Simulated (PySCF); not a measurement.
CH5AlO4Si

The system: CH5AlO4Si, a carbene (divalent C1, bonded to 2 O); neutral, triplet. The structure, one conformer, was relaxed in the gas phase by PBE0-D3(BJ)/def2-SVP. No frequency run checks that it is a minimum.

This triplet is an excited state: in a carbene with lone-pair donors on the centre (O, O) the singlet is known to lie well below it (the gap isn't computed here), so the molecule in its ground state shows no EPR spectrum.

SMILES: [OH][Al]([OH])[O][C]O[SiH3]

Coordinates in Å:
```
C1     -0.668   -1.417    0.031
O2      0.242   -1.911   -0.825
Si3     1.882   -1.635   -0.474
O4     -1.428   -0.361   -0.237
Al5    -1.318    1.259    0.347
O6      0.046    1.708    1.231
O7     -2.574    2.333    0.005
H8      2.265   -2.353    0.773
H9      2.640   -2.177   -1.635
H10     2.119   -0.171   -0.318
H11     0.209    2.580    1.593
H12    -3.376    2.117   -0.473
```

EPR values by unrestricted B3LYP, IGLO-III on Al C O Si, pcH-1 on H.

(1) Predict g and the largest hyperfine couplings. Where does the spin sit?

(2) How do the isotropic couplings move with BHandHLYP?

Results:

(1) g = 2.0018, 2.0025, 2.0028. The zero-field splitting dominates the spectrum: D = -0.34 cm⁻¹, |E| = 0.092 cm⁻¹ (spin-spin and spin-orbit parts, DFT, rough). The spin sits on C1 (84 %, bonded to 2 O) by Mulliken populations.
```json
{"atom": "C1", "isotope": "13C", "isotropic (MHz)": "442.3", "dipolar, principal values (MHz)": "-67.8, 2.4, 65.4"}
{"atom": "O4", "isotope": "17O", "isotropic (MHz)": "-52.7", "dipolar, principal values (MHz)": "-18.0, -2.3, 20.3"}
{"atom": "O2", "isotope": "17O", "isotropic (MHz)": "-48.3", "dipolar, principal values (MHz)": "-20.2, -0.1, 20.3"}
{"atom": "Al5", "isotope": "27Al", "isotropic (MHz)": "58.3", "dipolar, principal values (MHz)": "-3.1, -1.8, 4.9"}
{"atom": "Si3", "isotope": "29Si", "isotropic (MHz)": "-45.6", "dipolar, principal values (MHz)": "-4.7, 2.1, 2.5"}
{"atom": "H9", "isotope": "1H", "isotropic (MHz)": "5.1", "dipolar, principal values (MHz)": "-1.7, -1.5, 3.2"}
```

(2) C1 442.3 to 477.1 MHz, O4 -52.7 to -54.2 MHz, O2 -48.3 to -49.5 MHz, Al5 58.3 to 40.2 MHz.

Of two timed runs behind this (inputs of 12 atoms), the shorter needed 2.5 min of wall time and the longer 2.8 min, on one thread of Arm Neoverse V2. The hosts were shared, so the times are rough.
